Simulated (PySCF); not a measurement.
Atomic charges by several schemes

Compound: C4H8O4Si.
SMILES with atom numbers: `[CH3:1][O:2][C:3](=[O:4])[SiH2:5][O:6][C:7]([CH3:8])=[O:9]` (hydrogens: H10, H11, H12 on C1; H13, H14 on Si5; H15, H16, H17 on C8)

Geometry (GFN2-xTB, Å), atoms numbered from 1 in this order:
```
atom  x, y, z in Å
C1    -3.0227   -0.8580    0.1462
O2    -1.7348   -0.2760   -0.0303
C3    -1.6919    0.9307   -0.5945
O4    -2.6769    1.5304   -0.9504
Si5    0.0797    1.6109   -0.8327
O6     0.9997    0.5669    0.0560
C7     2.3347    0.6174    0.0767
C8     2.9345   -0.4151    0.9851
O9     2.9485    1.4225   -0.5654
H10   -3.5173   -0.9732   -0.8202
H11   -2.8626   -1.8260    0.6135
H12   -3.6396   -0.2192    0.7812
H13    0.4372    1.5533   -2.2452
H14    0.1763    2.9593   -0.2863
H15    2.9260   -0.0255    2.0020
H16    3.9618   -0.6129    0.6939
H17    2.3404   -1.3240    0.9605
```

Density: PBE0/pcSseg-1 (PySCF); schemes: Mulliken, IAO, Hirshfeld and ESP-fitted. One conformer (not necessarily the lowest) at the GFN2-xTB geometry, without solvent, vibrations or thermal averaging.

Problem. What partial charge does each atom carry?

Solution. In e; atoms taken as equivalent share a row and are averaged (×n: the atom named and its like, n in all):

```csv
atom,environment,Mulliken,IAO,Hirshfeld,ESP-fitted
C1,methoxy carbon,-0.044,-0.220,-0.035,-0.288
O2,oxygen singly bound to a carbonyl carbon,-0.442,-0.323,-0.102,-0.276
C3,carbonyl carbon,+0.212,+0.257,+0.115,+0.639
O4,carbonyl oxygen,-0.407,-0.452,-0.257,-0.537
Si5,oxygen-bound silicon,+0.826,+0.961,+0.405,+0.316
O6,oxygen singly bound to a carbonyl carbon,-0.571,-0.594,-0.191,-0.529
C7,carbonyl carbon,+0.402,+0.541,+0.228,+0.953
C8,methyl carbon next to a carbonyl,-0.240,-0.475,-0.118,-0.713
O9,carbonyl oxygen,-0.399,-0.450,-0.254,-0.553
H10/H11/H12,methyl hydrogen,+0.124,+0.158,+0.052,+0.155
H13/H14,Si–H hydrogen,-0.075,-0.119,-0.063,-0.033
H15/H16/H17,methyl hydrogen,+0.146,+0.174,+0.059,+0.196
```

Mean size of the charges over all atoms: ESP-fitted 0.348 e, IAO 0.324 e, Mulliken 0.265 e, Hirshfeld 0.127 e. Each set sums to the total charge, 0, to within 0.001 e. The Hirshfeld scheme divides the density at each point in proportion to the densities of the neutral, spherically averaged free atoms. The Mulliken scheme gives each basis function's population to the atom it is centred on and halves the overlap population of two atoms between them.

Lowest charge. The schemes don't all agree: Mulliken O6 (-0.571); IAO O6 (-0.594); Hirshfeld O4 (-0.257); ESP-fitted C8 (-0.713).

Highest charge. The schemes don't all agree: Mulliken Si5 (+0.826); IAO Si5 (+0.961); Hirshfeld Si5 (+0.405); ESP-fitted C7 (+0.953).

Problem. How many electrons does the Hirshfeld scheme count on O6?

Solution. Z − q = 8 − (-0.191) = 8.191.

Problem. How closely do the schemes follow one another over all atoms?

Solution. Correlation coefficient and root-mean-square difference: Mulliken with IAO 0.98, 0.095 e; IAO with Hirshfeld 0.97, 0.237 e; Mulliken with Hirshfeld 0.97, 0.184 e; IAO with ESP-fitted 0.86, 0.222 e; Hirshfeld with ESP-fitted 0.83, 0.310 e; Mulliken with ESP-fitted 0.80, 0.256 e.

These values come from a run that also computed NMR shieldings. Rough CPU time on one thread of a shared machine: about 2 min (grids of density and orbitals included).

Cost: the PBE0/pcSseg-1 NMR shielding run behind this (17 atoms in its input) took 2.2 min (wall time) on one thread (processor not recorded).
